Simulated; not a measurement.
All-electron atom: Te IV in [Kr] 4d10 5s2 5p1. Calculated with a radial shooting solver on a logarithmic mesh with Libxc functionals: scalar-relativistic Kohn-Sham, exchange-only PBE, spin-unpolarised, spherical densities, point nucleus.

Radial electron density D(r) = 4 pi r^2 rho(r):

| r (bohr) | D(r) (e/bohr) |
|---|---|
| 0.002047 | 6.134 |
| 0.002383 | 7.845 |
| 0.002774 | 9.977 |
| 0.003229 | 12.60 |
| 0.003729 | 15.61 |
| 0.004342 | 19.40 |
| 0.005054 | 23.87 |
| 0.005884 | 29.00 |
| 0.00685 | 34.75 |
| 0.007975 | 40.97 |
| 0.00921 | 47.07 |
| 0.01072 | 53.37 |
| 0.01248 | 59.08 |
| 0.01453 | 63.64 |
| 0.01692 | 66.54 |
| 0.01969 | 67.44 |
| 0.02274 | 66.43 |
| 0.02648 | 63.86 |
| 0.03082 | 60.79 |
| 0.03588 | 58.70 |
| 0.04177 | 59.13 |
| 0.04824 | 62.77 |
| 0.05616 | 69.77 |
| 0.06538 | 78.20 |
| 0.07612 | 84.95 |
| 0.08861 | 86.85 |
| 0.1032 | 82.49 |
| 0.1191 | 74.13 |
| 0.1387 | 65.19 |
| 0.1615 | 61.06 |
| 0.188 | 63.68 |
| 0.2188 | 69.75 |
| 0.2547 | 72.39 |
| 0.2942 | 66.74 |
| 0.3425 | 52.61 |
| 0.3987 | 36.38 |
| 0.4642 | 25.53 |
| 0.5404 | 22.90 |
| 0.6241 | 25.04 |
| 0.7265 | 26.68 |
| 0.8458 | 24.39 |
| 0.9846 | 18.83 |
| 1.146 | 12.66 |
| 1.334 | 7.901 |
| 1.541 | 5.088 |
| 1.794 | 3.360 |
| 2.089 | 2.240 |
| 2.431 | 1.381 |
| 2.831 | 0.7341 |
| 3.295 | 0.3221 |
| 3.806 | 0.1195 |
| 4.43 | 0.03212 |
| 5.158 | 0.006289 |
| 6.004 | 0.0008583 |

D(r) has 4 maxima, at r = 0.0195, 0.0858, 0.249, 0.721 bohr, and minima at 0.0379, 0.164, 0.528 bohr, inside which lie 1.98, 11.20, 28.94 electrons.

Cost: the calculation behind this needed 0.17 s of wall time on one thread (processor not recorded).
